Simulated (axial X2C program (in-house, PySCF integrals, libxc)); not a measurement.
# CmF⁺: the levels of the configuration f8 s0

Calculated with an in-house all-electron X2C program for linear molecules (integrals from PySCF): two-component X2C with atomic mean-field Coulomb and Gaunt terms, basis Cm dyall-v3z, F dyall-v3z (cores contracted in-house). Orbitals come from Hartree–Fock averaged over the configuration Cm f8 s0; CI then distributes these electrons over the f, s shells of Cm.

R = 2.042 Å (near the minimum of the configuration average).

Lowest levels of this model:

| Ω | energy (cm⁻¹) | g∥ | configuration |
| --- | --- | --- | --- |
| 6 | 0 | 17.67 | 100% f8 |
| 5 | 459 | 14.42 | 100% f8 |
| 4 | 941 | 11.18 | 100% f8 |
| 3 | 1421 | 8.06 | 100% f8 |
| 2 | 1855 | 5.13 | 99% f8 |
| 1 | 2176 | 2.47 | 99% f8 |
| 0 | 2297 | 0.00 | 99% f8 |
| 5 | 4079 | 15.10 | 100% f8 |
| 4 | 4209 | 11.09 | 99% f8 |
| 3 | 4403 | 7.49 | 99% f8 |
| 2 | 4577 | 4.18 | 98% f8 |
| 1 | 4796 | 0.86 | 98% f8 |
| 0 | 5032 | 0.00 | 100% f8 |
| 0 | 5416 | 0.00 | 98% f8 |
| 3 | 5592 | 10.13 | 93% f8 + 7% f7 s1 |
| 1 | 5747 | 4.40 | 98% f8 |
| 4 | 5753 | 13.38 | 88% f8 + 12% f7 s1 |
| 2 | 5802 | 6.19 | 97% f8 |
| 0 | 6798 | 0.00 | 82% f8 + 18% f7 s1 |
| 1 | 6812 | 2.07 | 96% f8 |
| 3 | 6852 | 11.42 | 86% f7 s1 + 14% f8 |
| 2 | 6940 | 7.32 | 82% f7 s1 + 18% f8 |
| 4 | 6993 | 15.23 | 87% f7 s1 + 13% f8 |
| 0 | 7156 | 0.00 | 80% f7 s1 + 20% f8 |
| 0 | 7243 | 0.00 | 96% f8 |
| 0 | 8499 | 0.00 | 98% f8 |
| 0 | 9017 | 0.00 | 75% f8 + 25% f7 s1 |

g∥ is the magnitude of 2⟨Lz + ge Sz⟩ for the +Ω component.

(1) From Ω and g∥ of the lowest level, whose 2⟨Lz + ge Sz⟩ is positive, find ⟨Sz⟩ and ⟨Lz⟩ (ge = 2.0023).

Occupations of the active spinors in the lowest level by ω, shell by shell in order of energy: -7/2: 0.00; -5/2: 0.96 0.04; -3/2: 0.89 0.11; -1/2: 0.79 0.21 0.00; 1/2: 0.58 0.42 0.00; 3/2: 0.42 0.58; 5/2: 1.00 1.00; 7/2: 1.00. The leading determinant has weight 0.22 among 450.

This point took 3.9 s on 1 thread of Arm Neoverse N1, with other jobs on the host.

There is no dynamic correlation: spin–orbit spacings and, for f shells, spacings inside one term are the most reliable numbers, splittings between terms come out too wide, and energies between configurations are not reliable, so the lowest level need not be the ground state of the molecule. At most 4 roots were kept for each Ω > 0 (twice that for Ω = 0) within 2.2 eV of the lowest, so higher up levels can be missing between those listed; levels with Ω > 0 are doubly degenerate and listed once, Ω = 0 levels singly. States that fill the shells left empty in the average are placed too high.

Answers

(1) Ω = ⟨Lz⟩ + ⟨Sz⟩ = 6 and ⟨Lz⟩ + ge⟨Sz⟩ = 8.835, so ⟨Sz⟩ = 2.83 and ⟨Lz⟩ = 3.17.
